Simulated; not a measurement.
`C=CC(=O)OCC` + `BN[SiH2][SiH3]` → `BN(C)[SiH2][SiH3]` + `C=CC(=O)OC`  (substitution at a C–C bond)

Computed with an electronic-structure code on PBE0-D4/def2-TZVP structures; ΔE is electronic, products minus reactants. CCSD(T)/CBS adds triple-zeta CCSD(T) − MP2 to the extrapolated MP2 energy (def2 sets, frozen cores). Each species was taken in one conformer, which may not be the lowest.

```tsv
level	ΔE (kJ/mol)
CCSD(T)/def2-TZVPP	39.1
HF/def2-QZVPP	47.8
```

Task: What does CCSD(T)/CBS give? (An estimate is asked.)

Result: the program gave: +40.1 kJ/mol. The listed levels differ from it by -1.0, 7.7 kJ/mol.

Largest T1 diagnostic among the species: 0.015.

In def2-TZVPP, CCSD(T) changes the Hartree–Fock value by −8.8 kJ/mol (the triples alone add −1.6 kJ/mol) and MP2 changes it by −8.4 kJ/mol. The D4 term adds −5.1 kJ/mol with B3LYP and −2.6 kJ/mol with PBE0; it sums over pairs of atoms, weighted by their polarisabilities, and B3LYP, whose exchange is more repulsive, gets the larger term.

B3LYP here is the variant with VWN-RPA as its local correlation; programs differ in this.

CCSD(T)/CBS has its own doubt, a few kJ/mol and more with outer-core shells, so smaller differences from it don't rank the levels.

Wall-clock times of runs on species here: CCSD(T)/def2-TZVPP single point (4 runs), 8.5 s to 18 min each. They ran on 2 to 4 threads of various AMD EPYC and Arm Neoverse processors, plus one NVIDIA H100 GPU for one of the runs. Shared hosts and GPUs; development build.
